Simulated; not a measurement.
Coulomb parameter of the 4f shell of the thulium ion Tm3+ in the model configuration [Xe] 4f11 6s1, as a second difference U = [E(n + 0.5) + E(n - 0.5) - 2 E(n)] / (0.5)^2 with all orbitals relaxed. "Bare": the charge of the atom changes with n. "Screened": the 6s shell takes up the change at fixed total charge, which measures U(4f,4f) + U(6s,6s) - 2 U(4f,6s). Method: scalar-relativistic Kohn-Sham, BLYP, spin-unpolarised, spherical densities, finite nucleus; Fermi nuclear charge, rms radius 5.2256 fm; computed with a radial shooting solver on a logarithmic mesh with Libxc functionals. Estimate both.

Answer. U(bare) = 21.169 eV, U(screened by 6s) = 9.171 eV, against the Slater integral F0(4f,4f) = 35.342 eV with frozen orbitals.

Cost: 5 timed runs behind this took 0.14 to 0.15 s of wall time each (median 0.14 s), on one thread (processor not recorded).
